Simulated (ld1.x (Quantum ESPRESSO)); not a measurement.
**How hard is this Pd (Z = 46) TM potential?**

palladium, norm-conserving Troullier–Martins (Kleinman–Bylander form), made with ld1.x (Quantum ESPRESSO) 7.5 (PBE, fully relativistic). Core [Ar] 3d10 4s2, reference 4p6 4d9.5 5s0 5p0 (charge +0.5). Waves: 4p (bound): rc 1.65 bohr; 4d (bound): rc 1.80 bohr; 5s (bound, empty): rc 2.25 bohr. Local part: the s channel. Core correction: none.

Open shells are filled in proportion to 2j + 1 (rel_dist='average').

The pseudo-atom Hamiltonian at the reference potential is diagonalised in spherical Bessel functions j_l(qr) that vanish at 20 bohr, with q² up to the cutoff. All-electron valence levels (Ry): 4p1/2 -4.3733, 5p1/2 -0.2262, 4p3/2 -4.0472, 5p3/2 -0.2146, 4d3/2 -0.6825, 4d5/2 -0.6490, 5s -0.5116.

**Question.** How do the lowest levels (Ry) of each channel move with the cutoff, and are there ghosts?

**Answer.**

| cutoff (Ry) | p1/2 #1 | p1/2 #2 | p1/2 #3 | p3/2 #1 | p3/2 #2 | d3/2 #1 | d3/2 #2 | d5/2 #1 | s #1 | f #1 | f #2 | Σ f·Δε (mRy) |
| --- | --- | --- | --- | --- | --- | --- | --- | --- | --- | --- | --- | --- |
| 8 | -1.8390 | -0.1474 | -0.0119 | -1.8724 | -0.1465 | -0.0377 | 0.0374 | -0.0379 | -0.5080 | 0.0384 | 0.1530 | 19701.8 |
| 18 | -4.0157 | -0.1837 | -0.0214 | -3.7946 | -0.1794 | -0.1077 | -0.0027 | -0.1104 | -0.5112 | 0.0384 | 0.1530 | 6979.7 |
| 30 | -4.3628 | -0.1854 | -0.0218 | -4.0422 | -0.1807 | -0.5137 | -0.0211 | -0.4949 | -0.5115 | 0.0384 | 0.1530 | 1561.1 |
| 50 | -4.3724 | -0.1855 | -0.0218 | -4.0464 | -0.1807 | -0.6800 | -0.0227 | -0.6469 | -0.5115 | 0.0384 | 0.1530 | 26.6 |
| 70 | -4.3732 | -0.1855 | -0.0218 | -4.0472 | -0.1807 | -0.6824 | -0.0227 | -0.6489 | -0.5116 | 0.0384 | 0.1530 | 1.6 |
| 110 | -4.3733 | -0.1855 | -0.0218 | -4.0472 | -0.1807 | -0.6825 | -0.0227 | -0.6490 | -0.5116 | 0.0384 | 0.1530 | 0.1 |
| 400 | -4.3733 | -0.1855 | -0.0218 | -4.0472 | -0.1807 | -0.6825 | -0.0227 | -0.6490 | -0.5116 | 0.0384 | 0.1530 | 0.0 |

Result: no extra level below or beside the all-electron valence levels (p1/2, p3/2, d3/2, d5/2, s, f tested); 10 mRy is reached at 55 Ry and 1 mRy at 90 Ry.

Its largest configuration-test error is -1242 meV.

The calculation behind this took 2.5 s of wall time on one thread (processor not recorded).
